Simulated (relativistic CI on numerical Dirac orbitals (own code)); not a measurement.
Calculated at this level of theory: Dirac-Coulomb-Breit CI, separate exchange-only KLI orbitals for each configuration, model QED (radiative potential, 1s self-energy scaled to tabulated hydrogen-like ionisation energies), valence Slater integrals scaled by 0.85, P86 correlation energy added to each configuration (own radial code, finite nucleus).

Configurations in the expansion (outside the closed core [Xe] 4f14 5d10): 5f13 6s2 6p6, 5f14 6s2 6p5, 5f13 6s2 6p5 6d, 5f12 6s2 6p6 6d, 5f12 6s2 6p6 7s, 5f12 6s2 6p6 5g, 5f13 6s2 6p5 6f, 5f12 6s2 6p6 7p, 5f13 6s2 6p5 7s, 5f12 6s2 6p6 7d, 5f12 6s2 6p6 8s, 5f12 6s2 6p6 6f, 5f13 6s 6p6 6d, 5f13 6s2 6p5 7p, 5f12 6s2 6p6 8p, 5f12 6s2 6p6 7f, 5f12 6s2 6p6 9s, 5f14 6s 6p6, 5f12 6s2 6p6 9p, 5f13 6s2 6p5 8p, 5f13 6s 6p6 7s, 5f11 6s2 6p6 7s2, 5f11 6s2 6p5 6d 7s2, 5f10 6s2 6p6 6d 7s2, 5f10 6s2 6p6 5g 7s2, 5f11 6s2 6p5 6f 7s2. Double excitations out of closed p, d and f shells are left out; levels of such configurations are missing from the list, as are those of other unlisted configurations, and high levels can miss mixing partners.

At this charge configurations can still be misplaced by up to about 7 % of their energy. Levels and lines within the n = 5 or 6 shells can be off by up to 10 % or somewhat more, and those that change n by about 2 %, since core polarisation is missing. Levels that differ in their count of f electrons can be misplaced by several ten thousand cm⁻¹, since the correlation energy of f electrons is missing or only estimated; rates across such gaps can be off by orders of magnitude.

Outline of the computed level scheme of Rf VI. Lowest level of each configuration: 5f13 6s2 6p6 2F°_7/2 at 0.0000 eV; 5f14 6s2 6p5 2P°_3/2 at 11.3391 eV; 5f12 6s2 6p6 6d 4F_9/2 at 22.2860 eV.

Some strong electric-dipole decays among the lowest 45 levels: 5f12 6s2 6p6 6d 2G_7/2 → 5f13 6s2 6p6 2F°_7/2 (5.0e+08 s⁻¹); 5f12 6s2 6p6 6d 2G_9/2 → 5f13 6s2 6p6 2F°_7/2 (3.5e+08 s⁻¹); 5f12 6s2 6p6 6d 2D_5/2 → 5f13 6s2 6p6 2F°_7/2 (3.2e+08 s⁻¹); 5f12 6s2 6p6 6d 2G_9/2 → 5f13 6s2 6p6 2F°_7/2 (2.7e+08 s⁻¹); 5f12 6s2 6p6 6d 4F_7/2 → 5f13 6s2 6p6 2F°_7/2 (1.7e+08 s⁻¹); 5f12 6s2 6p6 6d 4F_5/2 → 5f13 6s2 6p6 2F°_7/2 (1.2e+08 s⁻¹); 5f12 6s2 6p6 6d 2G_9/2 → 5f13 6s2 6p6 2F°_7/2 (1.1e+08 s⁻¹); 5f12 6s2 6p6 6d 2G_7/2 → 5f13 6s2 6p6 2F°_7/2 (8.4e+07 s⁻¹).

LS names give the leading component of a level, which can be under half, so a name can repeat, a term be missing and a line seem to break the LS rules.

The calculation behind this took 29 s on one thread of Arm Neoverse N1. The host was shared with other jobs, which can slow a run.
